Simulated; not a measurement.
Reactions of `CCBNC`.

Gas-phase electronic energies from the program, PBE0-D4/def2-TZVP geometries. CCSD(T)/CBS is the MP2 limit (def2-TZVPP, def2-QZVPP) plus CCSD(T) − MP2 in def2-TZVPP, frozen cores. This one scheme is used for every species. For Ga, Ge, Se outer-core shells are correlated without core-valence functions, which leaves a few kJ/mol of doubt a bond. Scalar relativity is left out up to krypton. Each species was taken in one conformer, which may not be the lowest.

| reaction | CCSD(T)/CBS(def2) (kcal/mol) |
| --- | --- |
| `CCBNC` + `C#CC` → `C#CCBCC` + CH₃NH₂ | 35.1 |
| `CCBNC` + H₂S → `CCBS` + CH₃NH₂ | ? |
| `CCBNC` + `FC=[Se]` → `CC(F)=[Se]` + `CBNC` | -9.5 |
| `CCBNC` + `CCC(N)=O` → `CNBN` + `CCC(=O)CC` | -12.1 |
| `CCBNC` + `[CH3][AlH][GeH3]` → `CC[BH][AlH][CH3]` + `C[NH][GeH3]` | ? |
| `CCBNC` + H₂ → `BNC` + `CC` | -5.7 |
| `CCBNC` + `BCC(C)O` → `BCBCC` + `CNC(C)O` | 31.2 |
| `CCBNC` + NH₃ → `CNBN` + `CC` | ? |
| `CCBNC` + `[OH][GaH2]` → `CC[O][GaH2]` + `BNC` | 20.8 |
| `CCBNC` + `CB(Cl)B[SiH3]` → `CCBB[SiH3]` + `CNB(C)Cl` | 1.6 |

Problem. Fill in the missing values. (Best estimate.)

Solution. The program gave: `CCBNC` + H₂S → `CCBS` + CH₃NH₂: +13.5 kcal/mol; `CCBNC` + `[CH3][AlH][GeH3]` → `CC[BH][AlH][CH3]` + `C[NH][GeH3]`: +53.8 kcal/mol; `CCBNC` + NH₃ → `CNBN` + `CC`: -20.3 kcal/mol.

Largest T1 diagnostic: 0.016, for `FC=[Se]`.

Wall times of runs on species here: CCSD(T)/def2-TZVPP single point (27 runs), 0.1 s to 20 min each. They ran on 2 to 4 threads of various AMD EPYC, Arm Neoverse and Intel Xeon processors (where recorded), plus one NVIDIA H100 GPU for 2 of the runs. Some shared hosts and GPUs; development build.
